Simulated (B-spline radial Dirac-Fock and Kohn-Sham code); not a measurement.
**Isotope-shift constants of the inner levels of Ac**

System: atomic actinium, 1s2 2s2 2p6 3s2 3p6 3d10 4s2 4p6 4d10 4f14 5s2 5p6 5d10 6s2 6p6 6d1 7s2.

Calculated with a radial atomic solver, using first-order field-shift and mass-shift constants from Dirac-Fock ground and hole states with a Fermi nucleus; the mass shift has no relativistic recoil terms. A binding energy shifts by δE = F·δ⟨r²⟩ + (K_N + K_S)·δ(1/M); F is taken for a change of radius at fixed skin thickness and so holds the higher radial moments.

```
     level  F (meV/fm²)
    K (1s)        -3146
   L1 (2s)       -515.4
L2 (2p1/2)       -27.65
L3 (2p3/2)        18.64
   M1 (3s)       -120.9
M2 (3p1/2)       -6.874
M3 (3p3/2)        5.768
M4 (3d3/2)        5.427
M5 (3d5/2)        5.081
```

The mass shift is not given and not included below: at this Z its relativistic corrections are large. It matters little for K lines but can be comparable with the field shift of L lines.
